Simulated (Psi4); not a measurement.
C$_{4}$H$_{12}$Ge, triplet, at the geometry of the source list (a higher spin typed on purpose: for a closed-shell molecule this is an excited state); CAM-B3LYP/6-31G in Psi4.

This input is right and runs as meant.

Here is a job for Psi4.
```
memory 2 GB

molecule mol {
0 3
Ge    0.738300    1.693100    0.196900
C    -0.056600   -0.134800   -0.017900
C    -0.234800   -0.768800    1.357700
C     0.875400   -0.996300   -0.863000
C    -1.413600   -0.016900   -0.703700
H     1.969800    1.673700    1.047400
H     1.126400    2.300200   -1.120500
H    -0.222500    2.643100    0.845500
H    -0.661200   -1.770000    1.266300
H     0.723000   -0.852200    1.869900
H    -0.904500   -0.168300    1.972400
H     1.848400   -1.094300   -0.381900
H     1.022900   -0.552100   -1.848200
H     0.459000   -1.994800   -0.997100
H    -1.308500    0.417500   -1.699000
H    -2.082800    0.619200   -0.119800
H    -1.878600   -0.998400   -0.805100
}

set {
  basis 6-31g
  reference uks
}

energy('cam-b3lyp')
print_variables()
```

It converges to -2235.90251 Eh.

Edit:
```diff
-energy('cam-b3lyp')
+enrgy('cam-b3lyp')
 print_variables()
```

Q: What happens when this is run?

A: The driver's name is misspelt. The program stops before any SCF cycle: `NameError: name 'enrgy' is not defined`.

Edit:
```diff
 0 3
-Ge    0.738300    1.693100    0.196900
-C    -0.056600   -0.134800   -0.017900
-C    -0.234800   -0.768800    1.357700
-C     0.875400   -0.996300   -0.863000
-C    -1.413600   -0.016900   -0.703700
-H     1.969800    1.673700    1.047400
-H     1.126400    2.300200   -1.120500
-H    -0.222500    2.643100    0.845500
-H    -0.661200   -1.770000    1.266300
-H     0.723000   -0.852200    1.869900
-H    -0.904500   -0.168300    1.972400
-H     1.848400   -1.094300   -0.381900
-H     1.022900   -0.552100   -1.848200
-H     0.459000   -1.994800   -0.997100
-H    -1.308500    0.417500   -1.699000
-H    -2.082800    0.619200   -0.119800
-H    -1.878600   -0.998400   -0.805100
+Ge    0.73830000    1.69310000    0.19690000
+C    -0.05660000   -0.13480000   -0.01790000
+C    -0.23480000   -0.76880000    1.35770000
+C     0.87540000   -0.99630000   -0.86300000
+C    -1.41360000   -0.01690000   -0.70370000
+H     1.96980000    1.67370000    1.04740000
+H     1.12640000    2.30020000   -1.12050000
+H    -0.22250000    2.64310000    0.84550000
+H    -0.66120000   -1.77000000    1.26630000
+H     0.72300000   -0.85220000    1.86990000
+H    -0.90450000   -0.16830000    1.97240000
+H     1.84840000   -1.09430000   -0.38190000
+H     1.02290000   -0.55210000   -1.84820000
+H     0.45900000   -1.99480000   -0.99710000
+H    -1.30850000    0.41750000   -1.69900000
+H    -2.08280000    0.61920000   -0.11980000
+H    -1.48335000   -0.16412500   -0.71891000
 }
```

Q: What happens when this is run?

A: Atom 17 was placed far too close to atom 5. The run ends without an error, but with the wrong result: -2225.98598 Eh against -2235.90251 Eh for the correct input (9.92 Eh). Signs: nuclear repulsion 397.02 Eh in place of 378.13 Eh.

Edit:
```diff
   reference uks
+  docc [35, 1]
 }
```

Q: Predict the outcome of the edited job.

A: docc doesn't fit the electrons and irreps. The program stops before any SCF cycle: `Fatal Error: Input DOCC array has the wrong dimensions`.

Edit:
```diff
 0 3
-Ge    0.738300    1.693100    0.196900
-C    -0.056600   -0.134800   -0.017900
-C    -0.234800   -0.768800    1.357700
-C     0.875400   -0.996300   -0.863000
-C    -1.413600   -0.016900   -0.703700
-H     1.969800    1.673700    1.047400
-H     1.126400    2.300200   -1.120500
-H    -0.222500    2.643100    0.845500
-H    -0.661200   -1.770000    1.266300
-H     0.723000   -0.852200    1.869900
-H    -0.904500   -0.168300    1.972400
-H     1.848400   -1.094300   -0.381900
-H     1.022900   -0.552100   -1.848200
-H     0.459000   -1.994800   -0.997100
-H    -1.308500    0.417500   -1.699000
-H    -2.082800    0.619200   -0.119800
-H    -1.878600   -0.998400   -0.805100
+Ge    0.73830000    1.69310000    0.19690000
+C    -0.05660000   -0.13480000   -0.01790000
+C    -0.23480000   -0.76880000    1.35770000
+C    -0.23480000   -0.76880000    1.35770000
+C     0.87540000   -0.99630000   -0.86300000
+C    -1.41360000   -0.01690000   -0.70370000
+H     1.96980000    1.67370000    1.04740000
+H     1.12640000    2.30020000   -1.12050000
+H    -0.22250000    2.64310000    0.84550000
+H    -0.66120000   -1.77000000    1.26630000
+H     0.72300000   -0.85220000    1.86990000
+H    -0.90450000   -0.16830000    1.97240000
+H     1.84840000   -1.09430000   -0.38190000
+H     1.02290000   -0.55210000   -1.84820000
+H     0.45900000   -1.99480000   -0.99710000
+H    -1.30850000    0.41750000   -1.69900000
+H    -2.08280000    0.61920000   -0.11980000
+H    -1.87860000   -0.99840000   -0.80510000
 }
```

Q: Predict the outcome of the edited job.

A: The line of atom 3 was pasted twice. The program stops before any SCF cycle: `qcelemental.exceptions.ValidationError: Following atoms are too close: [(2, np.int64(3), np.float64(0.0))]`.
